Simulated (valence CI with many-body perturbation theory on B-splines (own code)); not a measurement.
## Cn LXXII: E2, M1 decay

Level of theory: relativistic CI+MBPT: five valence electrons over a frozen Dirac-Fock core [Kr], radial functions for each j: 7 s, 7 p, 8 d, 6 f, 4 g, 1 h, with the one-electron correlation potential Σ1 (screened to all orders), the two-electron term Σ2, the three-electron term Σ3, Breit, model QED; selected single and double excitations, second order for the rest (own B-spline code, finite nucleus).

The last digits are not significant, and no measured levels were compared; by estimate large intervals hold to a few tenths of a per cent, small ones and those within an open d or f shell to about a per cent. The list stops below the first excitations out of the core. Only levels of the ground parity were solved; by the run's estimate the other parity begins above the list, which can be wrong where configurations are misplaced. The start configuration was taken from a lighter ion of the sequence.

Lines 1 to 14 of 14 in falling wavelength, among levels below 2052300 cm⁻¹, chosen from the decays that carry over 1 % of a level's rate. Wavelengths and rates use the calculated energies. Electric multipoles are in the length gauge, E1 and E2 with the static RPA response of the core. Weak lines are less certain than strong ones. Lines between different terms over intervals too small for the method are left out, as are lines whose strength nearly cancels. The highest levels of a list are the least certain. Branching is blank where the lifetime is uncertain.

Levels are named by their leading jj configuration (3d3/2^4 stands for four electrons in 3d with j = 3/2), which in mixed levels can hold well under half, so a name can repeat and another be missing. Letters in brackets count levels of one name in rising energy.

```
λ vac (Å)                        Upper                        Lower  Type   A (s⁻¹)  Branch %
     8930     (4d3/2^3 4d5/2^2) J=11/2  (4d3/2^3 4d5/2^2) J=7/2 [a]    E2  1.02e-07          
     2363      (4d3/2^3 4d5/2^2) J=9/2  (4d3/2^3 4d5/2^2) J=7/2 [a]    M1  5.50e+02       1.2
     1174      (4d3/2^3 4d5/2^2) J=1/2  (4d3/2^3 4d5/2^2) J=3/2 [a]    M1  8.92e+03       6.3
    784.9  (4d3/2^3 4d5/2^2) J=5/2 [b]  (4d3/2^3 4d5/2^2) J=5/2 [a]    M1  1.00e+04       2.0
    84.15  (4d3/2^3 4d5/2^2) J=5/2 [a]        (4d3/2^4 4d5/2) J=5/2    M1  4.63e+07     100.0
    80.01  (4d3/2^3 4d5/2^2) J=7/2 [a]        (4d3/2^4 4d5/2) J=5/2    M1  1.97e+07      99.7
    79.27  (4d3/2^3 4d5/2^2) J=3/2 [a]        (4d3/2^4 4d5/2) J=5/2    M1  3.93e+07     100.0
    77.39      (4d3/2^3 4d5/2^2) J=9/2        (4d3/2^4 4d5/2) J=5/2    E2  4.51e+04      98.4
    76.00  (4d3/2^3 4d5/2^2) J=5/2 [b]        (4d3/2^4 4d5/2) J=5/2    M1  3.34e+05      66.8
    76.00  (4d3/2^3 4d5/2^2) J=5/2 [b]        (4d3/2^4 4d5/2) J=5/2    E2  1.55e+05      31.0
    74.81  (4d3/2^3 4d5/2^2) J=7/2 [b]        (4d3/2^4 4d5/2) J=5/2    M1  7.80e+05      99.5
    74.26      (4d3/2^3 4d5/2^2) J=1/2        (4d3/2^4 4d5/2) J=5/2    E2  1.32e+05      93.7
    69.04  (4d3/2^3 4d5/2^2) J=3/2 [b]        (4d3/2^4 4d5/2) J=5/2    M1  1.87e+06      94.8
    69.04  (4d3/2^3 4d5/2^2) J=3/2 [b]        (4d3/2^4 4d5/2) J=5/2    E2  8.38e+04       4.3
```

The calculation behind this took 2.3 min (wall time) on one thread of Arm Neoverse V1. The host was shared with other jobs, which can slow a run.
